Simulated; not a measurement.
Species: the radium ion Ra25+. Configuration: [Kr] 4d10 4f14 5s2 5p1.

Calculated with a radial shooting solver on a logarithmic mesh with Libxc functionals: scalar-relativistic Kohn-Sham, LB94 model potential, spin-polarised, spherical densities, finite nucleus; open shells are filled with parallel spins first (spin-orbit coupling, left out, can overturn this in heavy ions); Fermi nuclear charge, rms radius 5.7211 fm.

Energy parts (hartree):
| part | energy |
|---|---|
| kinetic | 28626.8396 |
| electron-nucleus | -60690.0462 |
| Hartree | 7767.1666 |
(The LB94 potential has no energy functional, so no total or exchange-correlation energy is given.)

Orbitals (lengths in bohr, moments of r in powers of bohr):
orbital  occ.  eigenvalue (hartree)       <r^4>  <1/r>
1s up       1             -3863.001   2.460e-07  113.6
1s down     1             -3863.000   2.460e-07  113.6
2s up       1             -730.5987  0.00003433  26.76
2s down     1             -730.5919  0.00003433  26.76
2p up       3             -619.9924  0.00002995  22.88
2p down     3             -619.9827  0.00002995  22.88
3s up       1             -199.2066    0.001212  9.900
3s down     1             -199.1989    0.001212  9.899
3p up       3             -168.1024    0.001398  8.799
3p down     3             -168.0949    0.001398  8.799
3d up       5             -139.2184    0.001071  8.212
3d down     5             -139.2123    0.001071  8.212
4s up       1             -66.10960     0.02485  4.315
4s down     1             -66.10224     0.02488  4.313
4p up       3             -55.89111     0.03338  3.843
4p down     3             -55.88830     0.03344  3.841
4d down     5             -44.95939     0.04135  3.488
4d up       5             -44.95783     0.04126  3.490
4f down     7             -33.15848     0.04601  3.171
4f up       7             -33.15577     0.04589  3.173
5s down     1             -30.30635      0.3416  2.102
5s up       1             -30.28546      0.3433  2.098
5p down     0             -26.66552      0.4722  1.900
5p up       1             -26.65618      0.4750  1.895

The highest occupied level is 5p up at -725.35 eV. The configuration is held as typed, so some empty levels lie below it. Summed over all electrons, <r^2> = 7.213 bohr^2, which gives a Langevin (diamagnetic) susceptibility term of -5.71 x 10^-6 cm^3/mol. The density falls to 0.001 e/bohr^3 at r = 1.50 bohr. The electron density at the nucleus is 4.855e+06 e/bohr^3 (large components only). For comparison, the ionisation energy in NIST's Atomic Spectra Database is 770 eV (theoretical). In exact Kohn-Sham theory the highest level is minus the ionisation energy, but local and semilocal functionals leave it too shallow, through self-interaction and a potential that decays too fast; potentials with the right tail come closer. Spin moment in Bohr magnetons: 1.

Time and hardware: the run behind this took 0.42 s of wall time on one thread (processor not recorded).
